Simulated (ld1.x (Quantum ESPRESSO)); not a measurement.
**Pseudopotential generation for Ac (Z = 89): PAW, LDA (PZ), scalar-relativistic.**

ld1.x (Quantum ESPRESSO) 7.5 input, shortened:

```
&input
   title='Ac', zed=89., rel=1, dft='PZ', iswitch=3,
   config='[Rn] 5f0 6d1 7s1 7p0'
 /
 &inputp
   pseudotype=3, lpaw=.true., tm=.true., lloc=-1, rcloc=3.00,
   nlcc=.true., new_core_ps=.true., rcore=0.80,
   which_augfun='PSQ', rmatch_augfun_nc=.true.
 /
8
6S  1  0   2.00   0.00  2.00  2.25  0.0
7S  2  0   1.00   0.00  2.00  2.25  0.0
6P  2  1   6.00   0.00  0.65  0.85  0.0
7P  3  1   0.00   0.00  0.65  0.85  0.0
6D  3  2   1.00   0.00  4.10  4.35  0.0
6D  3  2   0.00   0.20  4.10  4.35  0.0
5F  4  3   0.00   0.00  1.70  2.00  0.0
5F  4  3   0.00   0.20  1.70  2.00  0.0
 &test
   configts(1)='5f0 6s2 6p6 6d1 7s1 7p0'
 /
```

All-electron outer shells of the reference configuration (LDA (PZ), scalar-relativistic, ld1.x):

```tsv
shell	level (eV)	outermost node (bohr)	outermost maximum (bohr)
5p	-180.99	0.43	0.75
5d	-86.06	0.45	0.86
6s	-46.67	0.83	1.45
6p	-26.05	0.95	1.75
7s	-8.93	1.89	3.57
6d	-7.64	1.17	2.58
5f	-5.81	0.47	1.25
7p	-5.29	2.36	4.65
```

(1) Is a potential produced?

## Answers

(1) No. ld1.x (Quantum ESPRESSO) 7.5 stopped with "new_paw_hamiltonian: negative rho": the spherical valence density built from the smooth waves and the augmentation charge turned negative at some radius. The 6p radius of 0.85 bohr lies inside the outermost node of the all-electron wave at 0.95 bohr.

Time and hardware: the run behind this lasted 0.22 s of wall time on one thread (processor not recorded).
